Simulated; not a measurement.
**Nudged elastic band run: CH5ClGe**

Input:

```yaml
crystal:
  periodic: [false, false, false]
  atoms:
    - { symbol: Ge, position_ang: [0.214385, -0.003276, 0.006551] }
    - { symbol: Cl, position_ang: [0.902714, -0.356649, 2.046546] }
    - { symbol: H, position_ang: [1.467754, 0.217562, -0.840855] }
    - { symbol: H, position_ang: [-0.638018, 1.265283, 0.051123] }
    - { symbol: C, position_ang: [-0.802742, -1.564357, -0.560707] }
    - { symbol: H, position_ang: [-1.65439, -1.721301, 0.101411] }
    - { symbol: H, position_ang: [-1.171421, -1.423172, -1.578456] }
    - { symbol: H, position_ang: [-0.173781, -2.454389, -0.536613] }
basis:
  gaussian: { orbitals: def2-SVP }
hamiltonian:
  xc: hf
neb:
  order_check: false
  images: 7
  f_tol: 0.05
  max_iterations: 60
  final_atoms:
    - { symbol: Ge, position_ang: [-0.13947024, 0.14039661, -1.08583939] }
    - { symbol: Cl, position_ang: [1.54752467, -0.03114633, 1.67602137] }
    - { symbol: H, position_ang: [2.63394352, 0.2695249, 1.08415509] }
    - { symbol: H, position_ang: [-1.1657275, 1.01090064, -0.24875359] }
    - { symbol: C, position_ang: [-1.03482721, -1.61145676, -0.72411567] }
    - { symbol: H, position_ang: [-1.2615089, -1.7558615, 0.33387954] }
    - { symbol: H, position_ang: [-1.99069452, -1.60825618, -1.26113909] }
    - { symbol: H, position_ang: [-0.44473882, -2.45440038, -1.08520826] }
  initial_path:
    images:
      - { positions_ang: [[0.214385, -0.003276, 0.006551], [0.902714, -0.356649, 2.046546], [1.467754, 0.217562, -0.840855], [-0.638018, 1.265283, 0.051123], [-0.802742, -1.564357, -0.560707], [-1.65439, -1.721301, 0.101411], [-1.171421, -1.423172, -1.578456], [-0.173781, -2.454389, -0.536613]] }
      - { positions_ang: [[0.16271297, -0.00282236, 0.00381173], [1.01630962, -0.26833308, 2.03600042], [1.53795277, 0.15859827, -0.58708062], [-0.65578927, 1.26588211, -0.09375564], [-0.83497867, -1.57205413, -0.58251248], [-1.59998936, -1.81513184, 0.12701123], [-1.30069147, -1.39213959, -1.53485232], [-0.1810256, -2.41429839, -0.67962232]] }
      - { positions_ang: [[0.11104095, -0.00236871, 0.00107247], [1.12990525, -0.18001715, 2.02545485], [1.60815155, 0.09963454, -0.33330624], [-0.67356053, 1.26648121, -0.23863427], [-0.86721534, -1.57975125, -0.60431796], [-1.54558873, -1.90896268, 0.15261145], [-1.42996193, -1.36110719, -1.49124864], [-0.18827021, -2.37420778, -0.82263165]] }
      - { positions_ang: [[0.05936892, -0.00191507, -0.0016668], [1.24350087, -0.09170123, 2.01490927], [1.67835032, 0.04067081, -0.07953186], [-0.6913318, 1.26708032, -0.38351291], [-0.89945201, -1.58744838, -0.62612345], [-1.49118809, -2.00279352, 0.17821168], [-1.5592324, -1.33007478, -1.44764496], [-0.19551481, -2.33411717, -0.96564097]] }
      - { positions_ang: [[0.0076969, -0.00146142, -0.00440606], [1.35709649, -0.0033853, 2.00436369], [1.7485491, -0.01829292, 0.17424252], [-0.70910307, 1.26767943, -0.52839155], [-0.93168868, -1.5951455, -0.64792893], [-1.43678746, -2.09662435, 0.2038119], [-1.68850287, -1.29904237, -1.40404127], [-0.20275942, -2.29402656, -1.1086503]] }
      - { positions_ang: [[-0.02909489, 0.03400309, -0.27476439], [1.40470354, -0.01032556, 1.92227811], [1.9698977, 0.05366154, 0.40172066], [-0.82325918, 1.20348473, -0.45848206], [-0.95747331, -1.59922332, -0.66697562], [-1.39296782, -2.01143364, 0.23632881], [-1.76405078, -1.37634582, -1.36831573], [-0.26325427, -2.33412002, -1.10278979]] }
      - { positions_ang: [[-0.06588667, 0.06946759, -0.54512273], [1.45231058, -0.01726582, 1.84019253], [2.19124631, 0.12561599, 0.6291988], [-0.93741529, 1.13929004, -0.38857257], [-0.98325794, -1.60330113, -0.6860223], [-1.34914818, -1.92624293, 0.26884572], [-1.83959869, -1.45364927, -1.33259018], [-0.32374912, -2.37421347, -1.09692928]] }
      - { positions_ang: [[-0.10267846, 0.1049321, -0.81548106], [1.49991763, -0.02420607, 1.75810695], [2.41259491, 0.19757044, 0.85667695], [-1.0515714, 1.07509534, -0.31866308], [-1.00904257, -1.60737894, -0.70506899], [-1.30532854, -1.84105222, 0.30136263], [-1.9151466, -1.53095273, -1.29686463], [-0.38424397, -2.41430692, -1.09106877]] }
      - { positions_ang: [[-0.13947024, 0.14039661, -1.08583939], [1.54752467, -0.03114633, 1.67602137], [2.63394352, 0.2695249, 1.08415509], [-1.1657275, 1.01090064, -0.24875359], [-1.03482721, -1.61145676, -0.72411567], [-1.2615089, -1.7558615, 0.33387954], [-1.99069452, -1.60825618, -1.26113909], [-0.44473882, -2.45440038, -1.08520826]] }
```

Launched with:

```bash
$ dft run input.yaml --threads 1 --pin off --max-ram 2048MiB --backend cpu --events-out ev --progress --plain --runs-dir out
```

Output, in part (warnings, iteration lines, the closing report on the highest movable image, with atoms numbered from 0):

```
NEB end point (image 0): max|allowed force component| = 2.611e-3 eV/Å (the criterion of neb.relax_end_points is 1.000e-2)
NEB end point (image 8): max|allowed force component| = 2.279e-2 eV/Å (the criterion of neb.relax_end_points is 1.000e-2)
NEB iter   1: max|band force component| = 4.928e0 eV/Å  barrier→ = 4.5585 eV  barrier← = 2.2014 eV  Δτ_max = 0.2000 Å  (310 SCF iters)
NEB iter   2: max|band force component| = 1.728e0 eV/Å  barrier→ = 3.5837 eV  barrier← = 1.2266 eV  Δτ_max = 0.2000 Å  (231 SCF iters)
NEB iter   3: max|band force component| = 2.072e0 eV/Å  barrier→ = 3.2780 eV  barrier← = 0.9209 eV  Δτ_max = 0.1008 Å  (234 SCF iters)
NEB iter   4: max|band force component| = 5.708e-1 eV/Å  barrier→ = 3.2549 eV  barrier← = 0.8978 eV  Δτ_max = 0.2000 Å  (237 SCF iters)
NEB iter   5: max|band force component| = 9.539e-1 eV/Å  barrier→ = 3.1861 eV  barrier← = 0.8291 eV  CI = image 5  Δτ_max = 0.1256 Å  (239 SCF iters)
NEB iter   6: max|band force component| = 6.958e-1 eV/Å  barrier→ = 3.2991 eV  barrier← = 0.9420 eV  CI = image 5  Δτ_max = 0.0642 Å  (235 SCF iters)
NEB iter   7: max|band force component| = 1.905e-1 eV/Å  barrier→ = 3.2824 eV  barrier← = 0.9253 eV  CI = image 5  Δτ_max = 0.0661 Å  (228 SCF iters)
NEB iter   8: max|band force component| = 9.925e-2 eV/Å  barrier→ = 3.2740 eV  barrier← = 0.9169 eV  CI = image 5  Δτ_max = 0.0643 Å  (226 SCF iters)
NEB iter   9: max|band force component| = 8.126e-2 eV/Å  barrier→ = 3.2705 eV  barrier← = 0.9134 eV  CI = image 5  Δτ_max = 0.0679 Å  (230 SCF iters)
NEB iter  10: max|band force component| = 8.007e-2 eV/Å  barrier→ = 3.2676 eV  barrier← = 0.9105 eV  CI = image 5  Δτ_max = 0.1038 Å  (231 SCF iters)
NEB iter  11: max|band force component| = 7.353e-2 eV/Å  barrier→ = 3.2641 eV  barrier← = 0.9070 eV  CI = image 5  Δτ_max = 0.0796 Å  (238 SCF iters)
NEB iter  12: max|band force component| = 1.058e-1 eV/Å  barrier→ = 3.2618 eV  barrier← = 0.9047 eV  CI = image 5  Δτ_max = 0.0398 Å  (230 SCF iters)
NEB iter  13: max|band force component| = 6.355e-2 eV/Å  barrier→ = 3.2610 eV  barrier← = 0.9039 eV  CI = image 5  Δτ_max = 0.0308 Å  (225 SCF iters)
NEB iter  14: max|band force component| = 5.641e-2 eV/Å  barrier→ = 3.2607 eV  barrier← = 0.9036 eV  CI = image 5  Δτ_max = 0.0133 Å  (233 SCF iters)
NEB iter  15: max|band force component| = 2.308e-2 eV/Å  barrier→ = 3.2607 eV  barrier← = 0.9036 eV  CI = image 5  Δτ_max = 0.0000 Å  (423 SCF iters)
Total energy: -70073.03976788 eV, -2575.1367142574 hartree
Atom 0 at     0.141617     0.094463    -0.504757 Å, force    -0.004865    -0.003450     0.001754 eV/Å
Atom 1 at     1.433447    -0.241405     1.788033 Å, force     0.001603    -0.001432    -0.004242 eV/Å
Atom 2 at     1.652434     0.109548     0.250607 Å, force    -0.000982     0.001451     0.004266 eV/Å
Atom 3 at    -0.872186     1.188072    -0.095701 Å, force     0.001598     0.001030    -0.001442 eV/Å
Atom 4 at    -0.896540    -1.565832    -0.657924 Å, force     0.003854     0.014144     0.003231 eV/Å
Atom 5 at    -1.525440    -1.707057     0.221551 Å, force     0.000348    -0.001930     0.000583 eV/Å
Atom 6 at    -1.546842    -1.490693    -1.533573 Å, force     0.000189    -0.005113    -0.002935 eV/Å
Atom 7 at    -0.241987    -2.427395    -0.779236 Å, force    -0.001745    -0.004700    -0.001216 eV/Å
Dipole moment:    -0.344990    -0.059412    -0.571984 e Å
```

The run converged. Neighbouring images differ by up to 1.3 eV, so the band resolves the path poorly. A vibrational analysis at the climbing image gives one clearly imaginary mode, 1420i cm⁻¹: a first-order saddle point. The orbitals stay closed-shell, which can raise the energy where a bond breaks towards radicals; this wasn't checked here.

Final band (atoms are numbered from 1 in the order of the input):

| image | path coordinate (Å) | energy (eV) | Ge1–Cl2 (Å) | Ge1–H3 (Å) | Cl2–H3 (Å) |
| --- | --- | --- | --- | --- | --- |
| 0 | 0.00 | 0.00 | 2.18 | 1.53 | 3.00 |
| 1 | 0.35 | 0.02 | 2.18 | 1.53 | 2.94 |
| 2 | 0.71 | 0.31 | 2.21 | 1.51 | 2.63 |
| 3 | 1.06 | 1.15 | 2.31 | 1.50 | 2.28 |
| 4 | 1.42 | 2.47 | 2.49 | 1.53 | 1.95 |
| 5 | 1.77 | 3.26 | 2.65 | 1.69 | 1.59 |
| 6 | 2.40 | 2.55 | 3.04 | 2.41 | 1.29 |
| 7 | 3.04 | 2.38 | 3.13 | 3.13 | 1.27 |
| 8 | 3.67 | 2.36 | 3.24 | 3.52 | 1.27 |

Time of the run: 91 s on 1 thread of AMD EPYC 9R45 96-Core Processor (Zen 5) (shared host), peak memory 0.2 GiB.
